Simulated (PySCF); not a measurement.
An unknown is described by computed data only.

Formula: C3H6BN.

* 13C NMR: chemical shifts (computed TMS as zero) by class: 130.5 (1 C), 17.9 (2 C) ppm [GIAO B3LYP/pcSseg-1]
* Dipole: 3.72 D [B3LYP/def2-SVPD]
* Triplet: lowest triplet excitation (Tamm–Dancoff): 4.79 eV [TDA B3LYP/def2-SVPD]
* XPS: B1s 197.0, C1s 290.7 (×2), C1s 291.8, N1s 405.3 eV [ΔSCF SCAN, pcX-2 on the ionised atom, pcseg-1 elsewhere, spin-free X2C]
* 1H NMR: chemical shifts (computed TMS as zero) by class: 1.16 (6 H) ppm [GIAO B3LYP/pcSseg-1]
* UV, strongest line: among the 10 lowest singlet transitions: S7 at 7.96 eV (156 nm, f = 0.141) [TDDFT B3LYP/def2-SVPD]
* Rotational structure: rotational constants A, B, C: 7.454, 3.645, 2.523 GHz [PBE0-D3(BJ)/def2-SVP]
* UV, first state: lowest singlet excitation: 5.14 eV (241 nm, f = 0.000) [TDDFT B3LYP/def2-SVPD]

The electronic properties come from PySCF, for the isolated species, density fitting. Levels stand in brackets. Isolated species at its PBE0-D3(BJ)/def2-SVP geometry, gas phase. NMR classes are plain means over equivalent atoms (diastereotopic ones count apart unless rotation or inversion swaps them), as if these changed places fast.

Task: Give a SMILES that accounts for the data.

Result: 3 carbons fall into 2 classes; from least to most shielded: carbon bonded to B and N (130.5 ppm), carbon bonded to B and 3 H (17.9 ppm, 2 C). All hydrogens form one class (1.16 ppm): hydrogen on carbon. The core levels belong to: B1s 197.0 eV, boron bonded to 3 C; C1s 290.7 eV, carbon bonded to B and 3 H; C1s 291.8 eV, carbon bonded to B and N; N1s 405.3 eV, nitrogen bonded to C. The hole state at 291.8 eV has ⟨S²⟩ = 0.82 against 0.75, so that value is less sure. The hole state at 405.3 eV has ⟨S²⟩ = 0.82 against 0.75, so that value is less sure. The optimised geometry has point group C2 and is an asymmetric top. Structure: BMe2(CN), `C(B(C)C)#N`. Computed isomers that give other values at the same levels: `CC#CBN` (rotational constant A: 30.998 GHz; this holds for the one conformer computed). The assignments are read from this structure; whether some other isomer fits the data as well wasn't checked.

Time and hardware: 5 timed runs behind this (inputs of 11 atoms) took 5.7 to 18 s of wall time each (median 15 s), on one thread of Arm Neoverse V1 or Arm Neoverse V2. Of these: B3LYP/pcSseg-1 NMR shielding, 5.7 s; TDDFT B3LYP/def2-SVPD, 14 s; PBE0-D3(BJ)/def2-SVP geometry optimisation (2 runs), 15 to 16 s each. This isn't a like-for-like benchmark. The hosts were shared, so the times are rough.
